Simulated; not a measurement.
All-electron atom: Ce III in [Xe] 4f2. Calculated with a radial shooting solver on a logarithmic mesh with Libxc functionals: scalar-relativistic Kohn-Sham, RPBE, spin-polarised, spherical densities, point nucleus; open shells are filled with parallel spins first (spin-orbit coupling, left out, can overturn this in heavy ions).

Local quantities along the radius. ELF = 1/(1 + alpha^2) is the electron localisation function; alpha = (tau - tau_W)/tau_unif compares the Pauli kinetic energy density with that of the uniform gas (summed over spins). tau is taken from the large components.

```
   r/bohr * ELF (the largest magnitude, 0.999, reaches the edge; | marks zero)
 0.001175 |                                                      *
 0.001593 |                                                      *
 0.002142 |                                                      *
 0.002903 |                                                      *
 0.003934 |                                                      *
 0.005332 |                                                      *
 0.007226 |                                                      *
 0.009715 |                                                      *
  0.01317 |                                                     *
  0.01784 |                                                *
  0.02418 |                                  *
  0.03278 |                  *
  0.04442 |                     *
  0.05972 |                                   *
  0.08094 |                                        *
   0.1097 |                          *
   0.1487 |                  *
   0.2015 |                                   *
   0.2709 |                                       *
   0.3671 |              *
   0.4975 |                        *
   0.6743 |                                        *
   0.9139 |                        *
    1.229 |                *
    1.665 |                                     *
    2.257 |                                    *
    3.058 |          *
    4.145 *
    5.573 *
```

On this mesh the ELF has minima near r = 0.038, 0.15, 0.43, 1.1 bohr, which separate the shells, and maxima near 0.081 (0.74), 0.23 (0.75), 0.67 (0.75), 1.9 (0.74).

Time and hardware: the run behind this took 0.27 s of wall time on one thread of Arm Neoverse V2. The host was shared, so the time is rough.
